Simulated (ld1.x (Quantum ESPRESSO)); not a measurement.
## Scattering properties, TM potential for rubidium

rubidium, norm-conserving Troullier–Martins (Kleinman–Bylander form), made with ld1.x (Quantum ESPRESSO) 7.5 (PBEsol, scalar-relativistic). Core [Kr], reference 4d0 5s0.5 5p0.5. Waves: 5s (bound): rc 3.70 bohr; 4d (bound, empty): rc 4.20 bohr; 5p (bound): rc 3.25 bohr. Local part: the p channel. Core correction: Bessel-smoothed model core inside 1.50 bohr.

The phase is arctan(r·u′/u) with u = r·R(r), unwrapped; energies in Ry, scanned from -2 to 5 Ry. A pole is an energy at which the radial function vanishes at the test radius. The pseudo phase is shifted by a multiple of π to meet the all-electron one at the reference energy, and phase errors are pseudo minus all-electron; the curves can meet again beyond the range given. Levels narrower than the energy grid can be missing from the lists of poles.

For each channel, where are the poles, and over which energies does the pseudopotential scatter like the atom?

| channel | radius (bohr) | reference energy (Ry) | poles, all-electron | poles, pseudo | unbroken range about the reference energy with phases within 0.05 rad | phase error 1 Ry above the reference energy (rad) |
| --- | --- | --- | --- | --- | --- | --- |
| s | 4.57 | -0.19 | 0.43, 3.17 | 0.42, 2.95 | below 1.3 | -0.008 |
| p | 4.57 | -0.08 | -1.22, 0.95, 3.82 | 0.22, 1.49, 4.88 | -1.1 to 0.0 | -3.009 |
| d | 4.57 | -0.02 | 0.29, 2.05 | 0.31, 2.80 | below 0.5 | +0.844 |

Note: ghost state, extra bound levels that the all-electron valence spectrum of the same l lacks: s at -58.0 eV. A true bound ghost makes a file unfit for plane-wave use.

Phases in the p channel:

| E (Ry) | all-electron | pseudo |
| --- | --- | --- |
| -2.00 | 1.406 | -1.734 |
| -1.76 | 1.393 | -1.746 |
| -1.52 | 1.373 | -1.760 |
| -1.28 | 1.284 | -1.779 |
| -1.04 | -1.781 | -1.805 |
| -0.80 | -1.828 | -1.842 |
| -0.56 | -1.889 | -1.901 |
| -0.32 | -2.004 | -2.013 |
| -0.08 | -2.317 | -2.317 |
| 0.16 | -3.526 | -4.066 |
| 0.40 | -4.370 | -6.768 |
| 0.64 | -4.591 | -7.518 |
| 0.88 | -4.692 | -7.696 |
| 1.12 | -4.760 | -7.779 |
| 1.36 | -4.822 | -7.832 |
| 1.60 | -4.899 | -7.872 |
| 1.84 | -5.037 | -7.907 |
| 2.08 | -5.462 | -7.941 |
| 2.32 | -6.950 | -7.982 |
| 2.56 | -7.519 | -8.040 |
| 2.80 | -7.674 | -8.139 |
| 3.04 | -7.746 | -8.391 |
| 3.28 | -7.791 | -9.476 |
| 3.52 | -7.822 | -10.522 |
| 3.76 | -7.848 | -10.763 |
| 4.00 | -7.871 | -10.859 |
| 4.24 | -7.894 | -10.912 |
| 4.48 | -7.919 | -10.949 |
| 4.72 | -7.950 | -10.978 |
| 4.96 | -7.993 | -11.004 |

Time and hardware: the run behind this needed 2 s on one thread (processor not recorded).
